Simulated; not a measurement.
All-electron atom: He+ in 1s1.

Method: Dirac Kohn-Sham, PBE, spin-unpolarised, spherical densities, point nucleus; computed with a radial shooting solver on a logarithmic mesh with Libxc functionals.

Energy parts (eV):
total: -51.760
kinetic: 51.371
electron-nucleus: -105.716
Hartree: 16.359
exchange-correlation: -13.774

Orbitals (lengths in bohr, moments of r in powers of bohr; <r^-3> diverges for s and p1/2; r(max) is where P^2 peaks):
orbital  occ.  eigenvalue (eV)  r(max)     <r>  <r^-3>   <r^2>
1s1/2       1         -39.1299  0.5067  0.7841       -  0.8306

The highest occupied level is 1s1/2 at -39.130 eV. For comparison, the ionisation energy in NIST's Atomic Spectra Database is 54.418 eV (theoretical). In exact Kohn-Sham theory the highest level is minus the ionisation energy, but local and semilocal functionals leave it too shallow, through self-interaction and a potential that decays too fast; potentials with the right tail come closer. The density falls to 0.001 e/bohr^3 at r = 2.03 bohr.

Beside tabulated values, note that spin-unpolarised runs miss the spin-polarisation part of the exchange energy of open shells.

The calculation behind this took 0.02 s of wall time on one thread (processor not recorded).
